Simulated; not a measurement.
Kinetic energies: the exact non-interacting value of the Kohn-Sham orbitals and orbital-free approximations, as 100 (|E| - |E exact|)/|E exact|, negative where the magnitude is too small. Species: K [Ar] 4s1; Cs [Xe] 6s1. Calculated with a radial shooting solver on a logarithmic mesh with Libxc functionals: non-relativistic Kohn-Sham, LDA (Slater exchange, Perdew-Wang correlation), spin-polarised, spherical densities, point nucleus. Every spin shell is full or empty, so the densities are truly spherical. Functionals are evaluated on that one density, not self-consistently.

| functional | K | Cs |
|---|---|---|
| exact (hartree) | 597.177 | 7546.74 |
| Thomas-Fermi | -7.00 | -5.17 |
| von Weizsacker | -42.62 | -59.76 |
| TF + vW | +50.38 | +35.07 |
| TF + vW/5 | +4.48 | +2.88 |
| LC94 | +0.10 | +0.04 |
| Perdew 92 | -0.61 | -0.69 |
| Thakkar | -0.17 | -0.63 |
| Pearson | -1.42 | -0.92 |
| LKT | +28.39 | +18.44 |
| PG1 | +22.82 | +14.46 |
| DePristo-Kress | +0.04 | -0.14 |

Run times: of two timed runs behind this, the shorter needed 0.22 s of wall time and the longer 0.36 s, on one thread (processor not recorded).
